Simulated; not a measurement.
AlMe2(SiH3) (C₂H₉AlSi). Charge 0, multiplicity 1. Geometry PBE0-D4/def2-SVP.

Cartesian coordinates in Å:
```
Al 0.0374 -0.1903 0.0340
C -0.7242 -0.9388 1.6776
H -0.6036 -2.0318 1.7518
H -1.7980 -0.7037 1.7723
H -0.2363 -0.4914 2.5624
C 1.1535 -1.2958 -1.1379
H 0.5639 -2.1406 -1.5370
H 1.9855 -1.7463 -0.5682
H 1.5837 -0.7549 -1.9948
Si -0.4177 2.1663 -0.5327
H 0.8432 2.9819 -0.5848
H -1.3317 2.8467 0.4440
H -1.0557 2.2987 -1.8866
```

**Question.** Estimate the orbital energies around the gap (eV) with LDA (SPW92)/def2-TZVP, PBE-D4/def2-TZVP, r2SCAN-D4/def2-TZVP, r2SCAN-D4/def2-TZVPD, PBE0-D4/def2-SVP.

**Answer.** 
| orbital | LDA (SPW92)/def2-TZVP | PBE-D4/def2-TZVP | r2SCAN-D4/def2-TZVP | r2SCAN-D4/def2-TZVPD | PBE0-D4/def2-SVP |
| --- | --- | --- | --- | --- | --- |
| HOMO−9 | -12.86 | -12.78 | -13.29 | -13.29 | -14.57 |
| HOMO−8 | -9.71 | -9.65 | -10.01 | -10.01 | -11.12 |
| HOMO−7 | -9.64 | -9.58 | -9.94 | -9.94 | -11.02 |
| HOMO−6 | -9.45 | -9.40 | -9.76 | -9.76 | -10.84 |
| HOMO−5 | -9.44 | -9.39 | -9.75 | -9.75 | -10.83 |
| HOMO−4 | -9.20 | -9.06 | -9.32 | -9.32 | -10.47 |
| HOMO−3 | -8.12 | -8.10 | -8.45 | -8.45 | -9.38 |
| HOMO−2 | -8.10 | -8.07 | -8.42 | -8.42 | -9.35 |
| HOMO−1 | -6.73 | -6.61 | -6.88 | -6.88 | -7.87 |
| HOMO | -6.13 | -6.05 | -6.28 | -6.28 | -7.14 |
| LUMO | -2.32 | -2.13 | -1.89 | -1.89 | -1.33 |
| LUMO+1 | -0.68 | -0.52 | -0.07 | -0.35 | 0.58 |
| LUMO+2 | -0.53 | -0.37 | 0.02 | -0.13 | 0.67 |
| LUMO+3 | 0.51 | 0.70 | 1.12 | 0.90 | 2.00 |
| LUMO+4 | 0.57 | 0.75 | 1.37 | 0.92 | 2.22 |
| LUMO+5 | 0.73 | 0.94 | 1.48 | 0.97 | 2.60 |

Time and hardware: 5 timed runs behind this (inputs of 13 atoms) took 0.95 to 4.5 s of wall time each (median 1.5 s), on 4 threads of Arm Neoverse V1. Among them: PBE0-D4/def2-SVP single point, 0.95 s; PBE-D4/def2-TZVP single point, 1.5 s; r2SCAN-D4/def2-TZVP single point, 2.8 s; r2SCAN-D4/def2-TZVPD single point, 4.5 s. The times give a sense of scale, and aren't a controlled comparison. The hosts were shared, so the times are rough. The program was a development build.
